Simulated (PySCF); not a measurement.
The PySCF input:
```python
from pyscf import gto, scf, cc

mol = gto.Mole()
mol.atom = '''
    S     0.89863091   -0.20318323    0.56442505
    S    -0.81776582    0.18767189   -0.54542269
    H     1.70492471   -0.24812458   -0.50411846
    H    -1.33373201    1.21504808    0.18436999
    H    -1.66503405   -0.71874195    0.01571083
'''
mol.basis = 'def2-sv(p)'
mol.charge = 1
mol.verbose = 5
mol.build()

mf = scf.RHF(mol)
mf.kernel()

mycc = cc.CCSD(mf)
mycc.kernel()
et = mycc.ccsd_t()
print('E(CCSD(T)) = %.10f' % (mycc.e_tot + et))
```

What does this run give for the nuclear repulsion energy, SCF-reference HOMO energy, SCF-reference HOMO-LUMO gap, total energy?


```json
{
  "nuclear_repulsion_energy": "94.0758 Eh",
  "SCF-reference HOMO energy": "-17.05 eV",
  "SCF-reference HOMO-LUMO gap": "13.26 eV",
  "total_energy": "-796.5381 Eh"
}
```
